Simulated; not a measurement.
Relaxation of a periodic cell of 27 atoms, LiH17O9 (contents 8 H2O + 1 Li + 1 OH, density as packed 0.76 g/cm³ with natural masses), to a largest force component of 0.3 eV/Å in at most 15 steps.

All numbers below come from DFT r2SCAN, scalar-relativistic, plane waves, PAW. Settings: accuracy low, cutoff 500 eV, k mesh 1x1x1, fermi-dirac smearing 0.05 eV, no spin polarisation.

```xyz
27
Lattice="7.1739 0.0000 0.0000 0.0000 7.1739 0.0000 0.0000 0.0000 7.1739" Properties=species:S:1:pos:R:3:forces:R:3
O 0.044 3.039 0.570 0.34 -1.04 -0.29
H -0.070 3.284 -0.360 0.22 0.04 -0.22
H 0.587 2.238 0.536 -0.39 0.16 -0.12
O 7.383 5.722 6.793 -0.95 0.62 -0.24
H 7.238 5.746 5.835 -0.13 -0.13 0.32
H 6.501 5.556 7.158 0.18 -0.10 -0.27
O 3.170 4.502 2.574 0.01 -0.24 -0.41
H 3.540 5.110 1.916 -0.76 -0.51 -0.16
H 2.398 4.120 2.132 -0.02 0.56 -0.08
O 2.630 5.181 6.825 0.33 0.29 0.47
H 2.614 5.884 6.159 0.19 -0.90 0.21
H 2.556 4.366 6.308 0.51 0.55 -0.25
O 5.363 6.696 3.016 -0.59 1.29 -0.38
H 4.807 6.355 2.300 0.40 0.10 0.54
H 6.256 6.407 2.777 -0.18 -0.21 -0.14
O 2.991 1.048 4.626 -0.31 -0.22 0.34
H 2.765 0.185 5.005 0.18 0.14 -0.55
H 3.301 0.837 3.733 0.23 -0.01 0.57
O 6.735 2.732 4.877 0.57 -0.80 0.36
H 7.256 1.920 4.793 0.06 0.21 -0.12
H 5.939 2.452 5.353 -0.28 0.69 -0.57
O 6.445 4.438 2.432 0.20 0.52 0.12
H 5.561 4.697 2.133 0.44 -0.80 0.53
H 6.378 4.452 3.399 -0.61 -0.48 -0.02
Li 3.919 1.762 0.449 0.42 0.59 -0.29
O 4.615 4.365 5.039 0.59 0.10 0.57
H 5.330 5.025 5.146 -0.65 -0.42 0.06
```

Problem. Where does it end, and by what steps?

Solution. It did not converge within its limit. Limits of this set-up: coarse k mesh, low accuracy level. After 14 steps the energy has fallen by 7.807 eV; Li25 moved furthest, 1.61 Å. Joined: O1–Li25, O7–Li25, Li25–O26.

| step | energy less start (eV) | largest force component (eV/Å) | accepted |
| --- | --- | --- | --- |
| 0 | 0.0000 | 1.295 | yes |
| 1 | -1.2165 | 1.164 | yes |
| 2 | -2.3062 | 2.261 | yes |
| 3 | -3.5216 | 1.189 | yes |
| 4 | -4.4132 | 1.344 | yes |
| 5 | -5.1261 | 1.181 | yes |
| 6 | -5.7325 | 0.989 | yes |
| 7 | -6.1795 | 0.943 | yes |
| 8 | -6.5195 | 2.862 | yes |
| 9 | -6.8434 | 2.356 | yes |
| 10 | -7.1526 | 1.358 | yes |
| 11 | -7.3463 | 1.077 | yes |
| 12 | -7.5784 | 0.754 | yes |
| 13 | -7.7483 | 0.898 | yes |
| 14 | -7.8068 | 1.623 | yes |

```xyz
27
Lattice="7.1739 0.0000 0.0000 0.0000 7.1739 0.0000 0.0000 0.0000 7.1739" Properties=species:S:1:pos:R:3
O -0.715 2.544 0.470
H -0.316 2.652 -0.420
H -0.415 1.677 0.781
O 6.983 6.068 6.439
H 7.848 5.629 6.360
H 6.716 5.858 7.344
O 3.783 4.184 1.463
H 3.186 4.700 0.838
H 3.209 3.907 2.192
O 2.557 5.315 6.555
H 2.852 6.220 6.375
H 3.264 4.749 6.079
O 4.904 7.073 2.853
H 4.305 6.522 2.293
H 5.593 6.413 3.082
O 3.093 0.481 5.028
H 2.306 0.054 4.559
H 3.820 0.368 4.367
O 6.806 2.918 4.901
H 6.750 2.028 4.534
H 5.857 3.209 5.118
O 6.622 4.890 2.867
H 5.999 4.395 2.310
H 6.827 4.272 3.594
Li 4.665 3.164 0.170
O 4.615 4.010 5.734
H 5.142 4.819 5.638
```

Time of the run: 7.5 min on 1 thread of AMD EPYC 7571 (shared host), peak memory 0.76 GiB.
